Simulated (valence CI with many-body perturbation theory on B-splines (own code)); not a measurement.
The numbers below are computed, except where a source is named.
# Db LXXIV: what the settings do

Method: configuration interaction combined with many-body perturbation theory (CI+MBPT): four valence electrons over a frozen Dirac-Fock core [Ar] 3d10, a basis of 6 s, 6 p, 5 d, 3 f, 1 g functions for each j, with the one-electron correlation potential Σ1, the two-electron term Σ2, the three-electron term Σ3, Breit, model QED; selected CI, second order for the rest, scaled by the run's own slope (own B-spline code, finite nucleus).

No measured spectrum was set against this ion. As an estimate, large intervals hold to a few tenths of a per cent, small ones and those within an open d or f shell to about a per cent.

The reference run has the lowest level (4s^2 4p1/2^2) J=0 and an ionisation energy of 6280.74 eV. Its largest variational space holds 10000 state functions.

Levels are named by their leading jj configuration (3d3/2^4 stands for four electrons in 3d with j = 3/2), which in mixed levels can hold well under half, so a name can repeat and another be missing.

Changed runs:
A. screening of Σ1 on → off
B. scale of Σ1 1 → 0; logarithmic knot step 0.27 → 0.2
C. shift of the energy in Σ1 (hartree) 0 → 65.878; cutoff of virtual states (hartree) 22050 → 9870
D. logarithmic knot step 0.27 → 1.1 (bad on purpose)

Excitation energies of the reference run in cm⁻¹, and shifts in cm⁻¹:

| Level | Reference | A | B | C | D |
| --- | --- | --- | --- | --- | --- |
| (4s^2 4p1/2 4p3/2) J=1 | 5210290 | +255 | -5871 | +3062 | +7145 |
| (4s^2 4p1/2 4p3/2) J=2 | 5263370 | +255 | -5866 | +3062 | +7118 |
| (4s 4p1/2^2 4p3/2) J=2 | 6734450 | +190 | -3789 | +2431 | -154 |
| (4s 4p1/2^2 4p3/2) J=1 | 6918440 | +188 | -3723 | +2487 | +30 |
| (4s^2 4p1/2 4d3/2) J=2 | 7365560 | +148 | -2238 | +3578 | +4324 |
| (4s^2 4p1/2 4d3/2) J=1 | 7627060 | +152 | -2375 | +3526 | +4071 |
| (4s^2 4p1/2 4d5/2) J=2 | 8498230 | +241 | -4358 | +4375 | +4292 |
| (4s^2 4p1/2 4d5/2) J=3 | 8515760 | +241 | -4364 | +4390 | +4326 |
| (4s 4p1/2^2 4d3/2) J=1 | 8906610 | +83 | -166 | +2938 | -2990 |
| (4s 4p1/2^2 4d3/2) J=2 | 8962550 | +84 | -184 | +2944 | -2989 |
| (4s 4p1/2^2 4d5/2) J=3 | 10004300 | +179 | -2317 | +3764 | -2908 |
| (4s 4p1/2^2 4d5/2) J=2 | 10112000 | +176 | -2294 | +3748 | -2984 |
| Ionisation energy (eV) | 6280.74 | +0.09 | -2.51 | +0.82 | +0.52 |

Time and hardware: 5 timed runs behind this took 18 to 32 s of wall time each (median 26 s), on one thread of Arm Neoverse V1. The hosts were shared, so the times are rough.
